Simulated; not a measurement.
`N=C(F)[SiH3]` → `N=CF` + `[SiH2]` at 500 K and 1 bar (silylene formation by 1,1-elimination).

Gas-phase electronic energies from the program, PBE0-D4/def2-TZVP geometries. CCSD(T)/CBS adds triple-zeta CCSD(T) − MP2 to the extrapolated MP2 energy (def2 sets, frozen cores). This one scheme is used for every species. One conformer a species, not always the lowest.

| species | CCSD(T)/CBS energy (Eh) | H − E (kJ/mol) | S (J/(mol·K)) |
| --- | --- | --- | --- |
| `N=C(F)[SiH3]` | -483.99849 | 163.2 | 355.5 |
| `N=CF` | -193.72220 | 108.9 | 274.9 |
| `[SiH2]` | -290.19011 | 48.0 | 226.5 |

H − E and S are ideal-gas, rigid-rotor, harmonic terms from PBE0-D4/def2-TZVP, for one conformer and one mirror image of each species. 1 Eh = 2625.50 kJ/mol, R = 8.31446 J/(mol·K).

Problem. By hand: ΔE, ΔH, ΔS and ΔG.

Solution. ΔE = (-193.72220) + (-290.19011) − (-483.99849) = 0.08618 Eh = 226.3 kJ/mol. Δ(H − E) = 108.9 + 48.0 − 163.2 = -6.3, so ΔH = 220.0 kJ/mol. ΔS = 274.9 + 226.5 − 355.5 = 145.9 J/(mol·K). ΔG = 220.0 − 500 × (145.9)/1000 = 147.1 kJ/mol.

Problem. By hand: the equilibrium constant, and the temperature at which ΔG would vanish if ΔH and ΔS stayed fixed.

Solution. log₁₀ K = −ΔG/(RT ln 10) = -15.4. ΔG = 0 at ΔH/ΔS = 1508 K.

The number of gas molecules changes by +1, which sets the sign of ΔS. A doubt of 5 kJ/mol in ΔE shifts log₁₀ K by 0.5 here. Other conformers and mirror images would add mixing entropy, several J/(mol·K) or more a flexible species. These are equilibria of isolated gas molecules and say nothing of rates. Largest T1 diagnostic: 0.014 (customary marks: 0.02 for closed shells, 0.045 for open ones).

Wall-clock times of runs on species here (3 to 8 atoms): PBE0-D4/def2-TZVP relaxation (3 runs), 1.3 to 19 s each; PBE0-D4/def2-TZVP vibrational analysis (3 runs), 0.9 to 77 s each. They ran on 2 threads of Arm Neoverse V2 (where recorded). Some hosts were shared with other jobs. The program was a development build.
